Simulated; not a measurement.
# A barrier at the coupled-cluster level

Start structure (C2H6BFS, closed shell), relaxed at PBE0-D4/def2-TZVP:

B1  (0.622, -0.217, 1.012)
C2  (-0.057, 0.364, -0.274)
C3  (-0.956, -0.614, -1.023)
S4  (1.754, 0.704, 2.085)
H5  (1.711, 1.842, 1.375)
F6  (0.386, -1.470, 1.394)
H7  (0.732, 0.744, -0.935)
H8  (-0.623, 1.258, 0.017)
H9  (-1.401, -0.149, -1.906)
H10  (-0.398, -1.492, -1.355)
H11  (-1.770, -0.971, -0.389)
(Å)

The step: C₂H₆BFS ([CH3][CH2][B]([F])[SH]) → C₂H₆ (CC) + BSF; bonds formed: C2–H5; bonds broken: B1–C2, S4–H5. Program: an electronic-structure code. Basis: def2-TZVPP and def2-QZVPP. Cores are frozen in the correlated methods. Extrapolation: Hartree–Fock as exp(−7.88 √X), correlation as X^−2.97. Energies below are by CCSD(T) at an estimated basis limit (MP2 extrapolated from triple and quadruple zeta, plus CCSD(T) − MP2 in triple zeta).

Question: What are the electronic barrier and the energy of the step, from the start structure to the end structure? (Judge from chemistry; the value comes from the calculation.)

Answer: Computed: Barrier 238.7 kJ/mol; step energy 71.2 kJ/mol (uphill); reverse barrier, their difference, 167.4 kJ/mol. Barrier and step energy count from the start structure, the reverse barrier from the end structure.

The saddle point: One imaginary mode of 1066i cm⁻¹.
```
 pair  start (Å)  saddle (Å)  end (Å)
C2–H5       2.83        1.33     1.09
B1–C2       1.57        1.80     3.55
S4–H5       1.34        1.79     3.48
```

Zero-point energy (harmonic, PBE0-D4): ZPE is 215.8 kJ/mol at the start and 208.0 kJ/mol at the saddle, so the barrier goes from 238.7 to 230.9 kJ/mol.

The T1 diagnostic stays at or below 0.015.

Labels in which every atom is bracketed show which atoms are joined, not bond orders.

For scale, one of the runs: CCSD(T)/def2-TZVPP, 250 basis functions, launched by `dft run in.yaml --threads 4 --pin off --events-out ev --progress --plain --max-ram 9574MiB`. Hardware: 4 CPU threads of an Arm Neoverse V2, shared host. Wall time 2.3 min; peak host memory 5.5 GiB.
